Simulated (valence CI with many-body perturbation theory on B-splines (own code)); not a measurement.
**Level structure of Lv CIII**

Calculated by configuration interaction combined with many-body perturbation theory (CI+MBPT): four valence electrons over a frozen Dirac-Fock core [Ne], radial functions for each j: 11 s, 11 p, 9 d, 7 f, 5 g, 2 h, 1 i, with the one-electron correlation potential Σ1 (screened to all orders), the two-electron term Σ2, the three-electron term Σ3, Breit, model QED; selected single and double excitations, second order for the rest (own B-spline code, finite nucleus).

The last digits are not significant, and no measured levels were compared; by estimate large intervals hold to a few tenths of a per cent, small ones and those within an open d or f shell to about a per cent. The start configuration was taken from a lighter ion of the sequence.

Levels 1 to 45 of 79, with energies above the lowest level, (3s^2 3p1/2^2) J=0. "Leading %" is the weight of the configuration and term that name the level; weights of strongly mixed levels are sums over their largest components and can fall short. In the jj column 3d3/2^4 stands for four electrons in 3d with j = 3/2. Lifetimes count E1, E2, E3, M1 and M2 decay at the calculated energies, and are blank where another channel may lead or the interval is too uncertain; long ones can be off by a factor of two.

| No. | Configuration | Term | J | E (× 10³ cm⁻¹) | Leading % | Lifetime | Leading jj | Second component |
| --- | --- | --- | --- | --- | --- | --- | --- | --- |
| 1 | 3s²3p² | ³P | 0 | 0.00 | 67 |  | 3s^2 3p1/2^2 (100 %) | 33 % 3s²3p² ¹S |
| 2 | 3s²3p² | ³P | 1 | 29604 | 100 | 4.09 ps | 3s^2 3p1/2 3p3/2 (100 %) |  |
| 3 | 3s²3p² | ¹D | 2 | 29706 | 66 | 23.2 ps | 3s^2 3p1/2 3p3/2 (100 %) | 34 % 3s²3p² ³P |
| 4 | 3s3p³ | ³P° | 2 | 32285 | 49 | 13.1 ps | 3s 3p1/2^2 3p3/2 (98 %) | 23 % 3s3p³ ⁵S° |
| 5 | 3s3p³ | ¹P° | 1 | 32609 | 25 | 17.4 fs | 3s 3p1/2^2 3p3/2 (76 %) | 22 % 3s3p³ ³D° |
| 6 | 3s²3p3d | ³F° | 2 | 32743 | 74 | 31.2 ps | 3s^2 3p1/2 3d3/2 (98 %) | 19 % 3s²3p3d ¹D° |
| 7 | 3s²3p3d | ³D° | 1 | 33528 | 38 | 2.00 fs | 3s^2 3p1/2 3d3/2 (76 %) | 25 % 3s²3p3d ¹P° |
| 8 | 3s3p²3d | ³D | 1 | 35510 | 49 | 7.20 ps | 3s 3p1/2^2 3d3/2 (100 %) | 32 % 3s3p²3d ⁵F |
| 9 | 3s3p²3d | ³D | 2 | 35630 | 30 | 4.31 ps | 3s 3p1/2^2 3d3/2 (100 %) | 16 % 3s3p²3d ³F |
| 10 | 3s²3p3d | ³P° | 2 | 38201 | 48 | 218 fs | 3s^2 3p1/2 3d5/2 (100 %) | 35 % 3s²3p3d ³D° |
| 11 | 3s²3p3d | ³F° | 3 | 38245 | 46 | 249 fs | 3s^2 3p1/2 3d5/2 (100 %) | 32 % 3s²3p3d ¹F° |
| 12 | 3s3p²3d | ³D | 3 | 40893 | 40 | 249 fs | 3s 3p1/2^2 3d5/2 (100 %) | 16 % 3s3p²3d ⁵D |
| 13 | 3s3p²3d | ³D | 2 | 41125 | 27 | 226 fs | 3s 3p1/2^2 3d5/2 (100 %) | 23 % 3s3p²3d ³F |
| 14 | 3s²3p² | ³P | 2 | 59484 | 66 | 948 fs | 3s^2 3p3/2^2 (99 %) | 33 % 3s²3p² ¹D |
| 15 | 3s²3p² | ¹S | 0 | 59776 | 66 | 1.13 ps | 3s^2 3p3/2^2 (99 %) | 33 % 3s²3p² ³P |
| 16 | 3s3p³ | ³D° | 2 | 61720 | 50 | 19.4 fs | 3s 3p1/2 3p3/2^2 (95 %) | 44 % 3s3p³ ⁵S° |
| 17 | 3s3p³ | ³D° | 3 | 62001 | 96 | 26.4 fs | 3s 3p1/2 3p3/2^2 (96 %) |  |
| 18 | 3s3p³ | ³P° | 0 | 62122 | 82 | 16.1 fs | 3s 3p1/2 3p3/2^2 (82 %) | 18 % 3s²3p3d ³P° |
| 19 | 3s3p³ | ¹D° | 2 | 62315 | 52 | 7.94 fs | 3s 3p1/2 3p3/2^2 (67 %) | 16 % 3s²3p3d ³D° |
| 20 | 3s3p³ | ³P° | 1 | 62359 | 25 | 10.6 fs | 3s 3p1/2 3p3/2^2 (74 %) | 21 % 3s3p³ ³S° |
| 21 | 3s3p³ | ³P° | 1 | 62554 | 35 | 3.00 fs | 3s 3p1/2 3p3/2^2 (99 %) | 26 % 3s3p³ ³S° |
| 22 | 3s²3p3d | ³F° | 3 | 62945 | 50 | 4.54 fs | 3s^2 3p3/2 3d3/2 (96 %) | 38 % 3s²3p3d ¹F° |
| 23 | 3s²3p3d | ³P° | 1 | 63107 | 40 | 2.24 fs | 3s^2 3p3/2 3d3/2 (74 %) | 30 % 3s²3p3d ³D° |
| 24 | 3s²3p3d | ³D° | 2 | 63109 | 34 | 1.84 fs | 3s^2 3p3/2 3d3/2 (62 %) | 25 % 3s3p³ ¹D° |
| 25 | 3s²3p3d | ³P° | 0 | 63116 | 81 | 2.86 fs | 3s^2 3p3/2 3d3/2 (81 %) | 18 % 3s3p³ ³P° |
| 26 | 3s3p²3d | ⁵F | 2 | 64696 | 35 | 72.6 fs | 3s 3p1/2 3p3/2 3d3/2 (86 %) | 16 % 3s3p²3d ³F |
| 27 | 3s3p²3d | ⁵D | 0 | 64774 | 76 | 305 fs | 3s 3p1/2 3p3/2 3d3/2 (96 %) | 14 % 3s3p²3d ³P |
| 28 | 3s3p²3d | ⁵D | 1 | 64801 | 47 | 143 fs | 3s 3p1/2 3p3/2 3d3/2 (100 %) | 24 % 3s3p²3d ⁵F |
| 29 | 3s3p²3d | ⁵F | 3 | 64881 | 38 | 120 fs | 3s 3p1/2 3p3/2 3d3/2 (100 %) | 36 % 3s3p²3d ³F |
| 30 | 3p⁴ | ³P | 2 | 65104 | 36 | 10.7 fs | 3p1/2^2 3p3/2^2 (54 %) | 18 % 3p⁴ ¹D |
| 31 | 3s3p²3d | ³G | 4 | 65130 | 34 | 2.04 ps | 3s 3p1/2 3p3/2 3d3/2 (100 %) | 24 % 3s3p²3d ¹G |
| 32 | 3s3p²3d | ³F | 2 | 65327 | 52 | 8.27 fs | 3s 3p1/2 3p3/2 3d3/2 (86 %) | 9 % 3s3p²3d ³P |
| 33 | 3p⁴ | ¹S | 0 | 65336 | 41 | 9.33 fs | 3p1/2^2 3p3/2^2 (62 %) | 21 % 3p⁴ ³P |
| 34 | 3s3p²3d | ¹F | 3 | 65463 | 29 | 3.74 fs | 3s 3p1/2 3p3/2 3d3/2 (100 %) | 29 % 3s3p²3d ³G |
| 35 | 3s3p²3d | ³D | 1 | 65555 | 36 | 3.40 fs | 3s 3p1/2 3p3/2 3d3/2 (100 %) | 15 % 3s3p²3d ⁵F |
| 36 | 3s3p²3d | ³D | 3 | 65582 | 27 | 3.88 fs | 3s 3p1/2 3p3/2 3d3/2 (100 %) | 17 % 3s3p²3d ³G |
| 37 | 3s3p²3d | ³P | 1 | 65603 | 28 | 3.85 fs | 3s 3p1/2 3p3/2 3d3/2 (100 %) | 27 % 3s3p²3d ⁵P |
| 38 | 3s3p²3d | ³D | 2 | 65671 | 19 | 2.52 fs | 3s 3p1/2 3p3/2 3d3/2 (84 %) | 12 % 3s3p²3d ⁵P |
| 39 | 3s3p²3d | ³F | 2 | 65994 | 19 | 1.92 fs | 3s 3p1/2 3p3/2 3d3/2 (58 %) | 18 % 3s²3d² ³F |
| 40 | 3s3p²3d | ³D | 1 | 66051 | 33 | 1.83 fs | 3s 3p1/2 3p3/2 3d3/2 (100 %) | 29 % 3s3p²3d ¹P |
| 41 | 3s3p²3d | ³P | 0 | 66113 | 31 | 2.23 fs | 3s 3p1/2 3p3/2 3d3/2 (37 %) | 20 % 3s²3d² ³P |
| 42 | 3s²3d² | ³F | 2 | 66616 | 40 | 1.31 fs | 3s^2 3d3/2^2 (57 %) | 15 % 3s²3d² ¹D |
| 43 | 3s²3d² | ³P | 0 | 66994 | 39 | 1.22 fs | 3s^2 3d3/2^2 (63 %) | 26 % 3s3p²3d ³P |
| 44 | 3s²3p3d | ³F° | 4 | 67760 | 99 | 2.29 ps | 3s^2 3p3/2 3d5/2 (99 %) |  |
| 45 | 3s²3p3d | ¹D° | 2 | 67919 | 25 | 134 fs | 3s^2 3p3/2 3d5/2 (50 %) | 20 % 3s²3p3d ³P° |

The ionisation energy to 3s²3p ²P°1/2 of the next ion comes out as 21402 eV. All 79 levels together are meant to be complete up to 73178 × 10³ cm⁻¹.

Cost: the run behind this took 3.8 min of wall time on one thread of Arm Neoverse V1. The host was shared, so the time is rough.
